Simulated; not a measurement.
Lr30+, 73 electrons, occupied as [Xe] 4f14 5d5 (the NIST ground configuration).

All-electron calculation, scalar-relativistic Kohn-Sham, PBE, spin-unpolarised, spherical densities, point nucleus. Program: a radial shooting solver on a logarithmic mesh with Libxc functionals.

Energy parts (hartree):
total: -37171.7787
kinetic: 46673.4554
electron-nucleus: -94415.9658
Hartree: 11116.7376
exchange-correlation: -546.0059

Orbitals (lengths in bohr, moments of r in powers of bohr; <r^-3> diverges for s and p1/2; r(90%) holds 90 % of the orbital's charge):
1s: occ. 2; eigenvalue (hartree) -5704.561; r(90%) 0.0214
2s: occ. 2; eigenvalue (hartree) -1142.121; r(90%) 0.0751
2p: occ. 6; eigenvalue (hartree) -907.9068; <r^-3> 78270; r(90%) 0.0761
3s: occ. 2; eigenvalue (hartree) -321.8999; r(90%) 0.182
3p: occ. 6; eigenvalue (hartree) -258.5560; <r^-3> 19920; r(90%) 0.196
3d: occ. 10; eigenvalue (hartree) -213.8503; <r^-3> 1960; r(90%) 0.185
4s: occ. 2; eigenvalue (hartree) -109.6753; r(90%) 0.377
4p: occ. 6; eigenvalue (hartree) -88.98547; <r^-3> 5630; r(90%) 0.417
4d: occ. 10; eigenvalue (hartree) -71.86500; <r^-3> 519.2; r(90%) 0.438
4f: occ. 14; eigenvalue (hartree) -55.03529; <r^-3> 122.1; r(90%) 0.433
5s: occ. 2; eigenvalue (hartree) -47.69460; r(90%) 0.716
5p: occ. 6; eigenvalue (hartree) -40.40275; <r^-3> 1747; r(90%) 0.797
5d: occ. 5; eigenvalue (hartree) -33.74658; <r^-3> 155.4; r(90%) 0.871

The highest occupied level is 5d at -918.29 eV. The density falls to 0.001 e/bohr^3 at r = 1.44 bohr.

Time and hardware: the calculation behind this needed 0.15 s of wall time on one thread (processor not recorded).
